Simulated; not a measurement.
Born–Oppenheimer molecular dynamics of Cl$_{3}$H$_{6}$NSiSn (12 atoms, charge 0, multiplicity 1). It starts at the highest image of a converged band. Of that band: Neighbouring images differ by up to 2.4 eV, so the band resolves the path poorly. A vibrational analysis at the climbing image gives one clearly imaginary mode, 2063i cm⁻¹: a first-order saddle point.

Theory: RHF/def2-SVP.

```
ensemble                      : NVE (velocity Verlet)
time step                     : 0.5 fs
steps asked                   : 200
starting velocities drawn for : 100 K
seed                          : 5540
```

Frames 2.5 fs apart, positions in Å, forces in eV/Å.

Velocities at 40 fs (Å/ps):

```
Sn 3.35 -2.75 0.80
H -33.20 -2.54 41.51
Cl 6.37 7.77 -1.64
Cl -2.13 -2.30 4.47
Cl -2.21 -1.92 -7.97
N -23.09 0.64 -5.63
H -14.77 10.50 7.68
Si -2.58 3.36 4.23
H 3.45 33.66 12.37
H -3.77 -1.71 -16.91
H 6.38 -1.10 0.65
H -30.76 57.48 1.52
```

```xyz
12
Properties=species:S:1:pos:R:3:forces:R:3 time_fs=40 energy_less_start_eV=-1.308 T=1111
Sn -0.397 -0.079 -0.127 0.31 -0.14 -0.04
H -0.486 -1.032 1.262 1.00 -0.26 -0.05
Cl 1.669 0.991 0.434 -0.34 -0.14 -0.43
Cl -1.381 1.665 -1.454 0.20 -0.56 0.69
Cl -0.569 -1.860 -1.698 0.16 0.41 0.06
N -2.516 -0.053 1.283 -2.23 7.86 -2.32
H -3.265 0.001 0.595 0.13 -0.25 0.44
Si -2.642 1.466 2.341 -0.39 -1.10 -0.20
H -3.155 1.151 3.691 0.30 -0.18 0.04
H -1.330 2.154 2.399 -0.15 -0.23 -0.06
H -3.698 2.318 1.747 0.32 -0.13 -0.29
H -2.370 -0.930 1.504 0.68 -5.29 2.17
12
Properties=species:S:1:pos:R:3:forces:R:3 time_fs=42.5 energy_less_start_eV=-1.556 T=1297
Sn -0.388 -0.086 -0.124 0.12 -0.59 0.74
H -0.537 -1.039 1.354 1.15 0.32 -0.97
Cl 1.685 1.011 0.429 -0.55 -0.34 -0.46
Cl -1.386 1.659 -1.442 0.24 -0.57 0.67
Cl -0.574 -1.865 -1.718 0.23 0.56 0.31
N -2.578 -0.033 1.264 0.45 2.53 0.81
H -3.312 0.019 0.615 -1.26 -0.28 -0.73
Si -2.649 1.473 2.351 -0.42 -1.13 -0.55
H -3.137 1.228 3.723 0.28 -0.33 0.03
H -1.341 2.144 2.355 0.13 -0.14 0.02
H -3.676 2.314 1.739 -0.03 0.17 -0.33
H -2.424 -0.965 1.579 -0.34 -0.20 0.47
12
Properties=species:S:1:pos:R:3:forces:R:3 time_fs=45 energy_less_start_eV=-1.276 T=1089
Sn -0.380 -0.093 -0.122 0.01 -0.56 0.83
H -0.522 -1.030 1.391 0.95 0.50 -1.19
Cl 1.699 1.029 0.424 -0.69 -0.46 -0.49
Cl -1.391 1.652 -1.430 0.28 -0.58 0.65
Cl -0.579 -1.868 -1.737 0.27 0.66 0.50
N -2.639 0.000 1.248 0.54 -2.59 2.11
H -3.419 0.021 0.605 -0.10 -0.29 0.33
Si -2.656 1.478 2.360 -0.55 -0.84 -0.89
H -3.103 1.285 3.756 0.20 -0.41 -0.06
H -1.345 2.125 2.313 0.30 -0.10 0.09
H -3.654 2.320 1.713 -0.18 0.34 -0.17
H -2.490 -1.049 1.687 -1.03 4.32 -1.70
12
Properties=species:S:1:pos:R:3:forces:R:3 time_fs=47.5 energy_less_start_eV=-1.737 T=1439
Sn -0.371 -0.101 -0.119 0.11 -0.11 0.12
H -0.450 -0.993 1.361 0.45 0.24 -0.64
Cl 1.713 1.047 0.418 -0.76 -0.53 -0.54
Cl -1.395 1.643 -1.416 0.31 -0.60 0.65
Cl -0.584 -1.870 -1.755 0.30 0.74 0.63
N -2.698 0.025 1.240 -0.91 -0.61 0.70
H -3.532 0.008 0.612 1.17 0.07 1.14
Si -2.665 1.481 2.367 -0.59 -0.19 -1.45
H -3.058 1.318 3.786 0.08 -0.44 -0.17
H -1.333 2.100 2.276 0.16 -0.17 0.15
H -3.642 2.345 1.677 -0.02 0.23 0.22
H -2.612 -0.904 1.706 -0.30 1.38 -0.81
12
Properties=species:S:1:pos:R:3:forces:R:3 time_fs=50 energy_less_start_eV=-1.434 T=1213
Sn -0.362 -0.108 -0.116 0.23 0.69 -1.27
H -0.352 -0.944 1.296 -0.01 -0.44 0.60
Cl 1.725 1.064 0.411 -0.79 -0.56 -0.58
Cl -1.399 1.634 -1.401 0.32 -0.62 0.66
Cl -0.588 -1.871 -1.773 0.32 0.80 0.73
N -2.761 0.049 1.234 0.21 5.97 -1.93
H -3.590 -0.001 0.676 -0.29 0.50 -0.27
Si -2.675 1.483 2.371 -0.40 0.54 -1.94
H -3.008 1.325 3.805 -0.07 -0.46 -0.23
H -1.312 2.064 2.247 -0.11 -0.26 0.19
H -3.630 2.383 1.655 0.16 0.09 0.59
H -2.750 -0.722 1.706 0.42 -6.26 3.45
12
Properties=species:S:1:pos:R:3:forces:R:3 time_fs=52.5 energy_less_start_eV=-1.519 T=1274
Sn -0.354 -0.116 -0.114 0.24 1.18 -2.13
H -0.253 -0.919 1.264 -0.24 -0.86 1.36
Cl 1.736 1.080 0.403 -0.80 -0.56 -0.62
Cl -1.402 1.624 -1.384 0.31 -0.60 0.65
Cl -0.591 -1.871 -1.789 0.34 0.84 0.82
N -2.822 0.091 1.224 1.28 -2.67 3.74
H -3.664 0.017 0.726 -1.20 0.50 -0.96
Si -2.687 1.487 2.371 -0.10 0.89 -1.88
H -2.962 1.305 3.812 -0.21 -0.40 -0.20
H -1.297 2.013 2.230 -0.21 -0.24 0.20
H -3.611 2.427 1.667 0.11 0.13 0.69
H -2.867 -0.793 1.837 0.48 1.78 -1.68
12
Properties=species:S:1:pos:R:3:forces:R:3 time_fs=55 energy_less_start_eV=-1.309 T=1114
Sn -0.345 -0.122 -0.113 0.41 0.71 -1.36
H -0.168 -0.942 1.306 -0.48 -0.38 0.52
Cl 1.745 1.095 0.394 -0.85 -0.59 -0.65
Cl -1.404 1.613 -1.367 0.28 -0.55 0.61
Cl -0.594 -1.869 -1.804 0.35 0.88 0.92
N -2.880 0.125 1.228 -1.28 -4.41 3.02
H -3.789 0.066 0.731 1.26 0.53 0.41
Si -2.698 1.493 2.367 0.19 0.79 -1.34
H -2.928 1.261 3.807 -0.31 -0.29 -0.13
H -1.292 1.949 2.225 -0.06 -0.08 0.16
H -3.585 2.479 1.719 -0.08 0.31 0.54
H -2.956 -0.801 1.896 0.57 3.08 -2.69
12
Properties=species:S:1:pos:R:3:forces:R:3 time_fs=57.5 energy_less_start_eV=-1.617 T=1345
Sn -0.336 -0.128 -0.113 0.72 0.07 -0.28
H -0.113 -0.987 1.377 -0.72 0.27 -0.62
Cl 1.753 1.110 0.384 -0.93 -0.67 -0.66
Cl -1.407 1.601 -1.349 0.22 -0.47 0.56
Cl -0.597 -1.866 -1.817 0.37 0.91 0.99
N -2.941 0.142 1.244 -1.11 0.49 -0.48
H -3.853 0.146 0.752 1.27 0.35 0.26
Si -2.708 1.500 2.360 0.38 0.55 -0.74
H -2.912 1.200 3.793 -0.34 -0.17 -0.12
H -1.291 1.879 2.229 0.14 0.12 0.09
H -3.563 2.550 1.803 -0.18 0.36 0.33
H -3.012 -0.650 1.812 0.18 -1.81 0.67
12
Properties=species:S:1:pos:R:3:forces:R:3 time_fs=60 energy_less_start_eV=-1.491 T=1250
Sn -0.327 -0.135 -0.112 0.94 -0.21 0.15
H -0.099 -1.017 1.414 -0.80 0.56 -1.09
Cl 1.760 1.123 0.373 -1.00 -0.75 -0.65
Cl -1.408 1.587 -1.329 0.15 -0.37 0.51
Cl -0.598 -1.862 -1.828 0.39 0.91 1.04
N -3.007 0.162 1.258 1.49 3.07 -0.96
H -3.855 0.246 0.781 -1.25 0.12 -1.16
Si -2.719 1.508 2.352 0.47 0.38 -0.03
H -2.916 1.129 3.773 -0.30 0.01 -0.13
H -1.283 1.817 2.239 0.13 0.24 0.02
H -3.551 2.640 1.907 -0.02 0.05 0.17
H -3.060 -0.617 1.774 -0.21 -4.02 2.12
12
Properties=species:S:1:pos:R:3:forces:R:3 time_fs=62.5 energy_less_start_eV=-1.448 T=1220
Sn -0.317 -0.141 -0.112 0.96 -0.07 -0.12
H -0.133 -1.015 1.390 -0.71 0.43 -0.81
Cl 1.764 1.134 0.360 -1.04 -0.84 -0.62
Cl -1.410 1.574 -1.309 0.08 -0.26 0.44
Cl -0.599 -1.855 -1.838 0.42 0.89 1.04
N -3.067 0.191 1.269 0.22 -3.44 1.91
H -3.910 0.352 0.754 -0.23 -0.53 -0.38
Si -2.728 1.518 2.343 0.52 0.38 0.83
H -2.938 1.059 3.745 -0.19 0.24 -0.09
H -1.268 1.768 2.249 -0.09 0.29 -0.04
H -3.539 2.732 2.021 0.24 -0.40 0.01
H -3.118 -0.773 1.833 -0.18 3.31 -2.19
12
Properties=species:S:1:pos:R:3:forces:R:3 time_fs=65 energy_less_start_eV=-1.482 T=1246
Sn -0.306 -0.147 -0.111 0.90 0.50 -1.11
H -0.209 -0.990 1.321 -0.53 -0.12 0.22
Cl 1.767 1.145 0.347 -1.06 -0.93 -0.58
Cl -1.411 1.560 -1.288 0.01 -0.15 0.38
Cl -0.600 -1.847 -1.846 0.46 0.84 1.01
N -3.127 0.208 1.286 -1.64 -2.40 -0.27
H -3.977 0.426 0.706 1.59 -1.08 0.89
Si -2.735 1.528 2.336 0.54 0.22 1.40
H -2.971 1.002 3.712 -0.04 0.37 0.04
H -1.258 1.737 2.258 -0.28 0.30 -0.09
H -3.515 2.802 2.135 0.31 -0.63 -0.23
H -3.188 -0.766 1.784 -0.26 3.08 -1.66
12
Properties=species:S:1:pos:R:3:forces:R:3 time_fs=67.5 energy_less_start_eV=-1.414 T=1194
Sn -0.296 -0.153 -0.112 0.95 1.05 -2.09
H -0.316 -0.973 1.266 -0.42 -0.66 1.26
Cl 1.768 1.153 0.333 -1.08 -1.04 -0.53
Cl -1.413 1.545 -1.266 -0.08 -0.01 0.30
Cl -0.599 -1.838 -1.852 0.51 0.78 0.97
N -3.193 0.218 1.302 0.30 6.02 -3.34
H -3.965 0.442 0.700 0.14 -0.42 -0.28
Si -2.742 1.538 2.332 0.46 -0.44 1.60
H -3.006 0.967 3.681 0.11 0.39 0.21
H -1.263 1.724 2.260 -0.24 0.27 -0.16
H -3.472 2.836 2.236 0.11 -0.44 -0.49
H -3.275 -0.620 1.656 -0.75 -5.48 2.56
```

Of the whole run (100 fs, mean temperature of the second half 1280 K): The conserved energy stayed within 0.76 meV per atom of its start (net change 0.13 meV per atom), so the integration is sound. The kinetic energy rose, since the run started high on the potential surface and went downhill. It ends in pieces (Cl3HSn + H5NSi), so much of that is their flight and rotation, not heat. A run of 0.1 ps of so small a system gives no equilibrium averages. The orbitals stay closed-shell, which can raise the energy where a bond breaks towards radicals; this wasn't checked here.

The run took 6.6 min on 4 threads of Arm Neoverse V2, with other jobs on the host, peak memory 0.47 GiB.
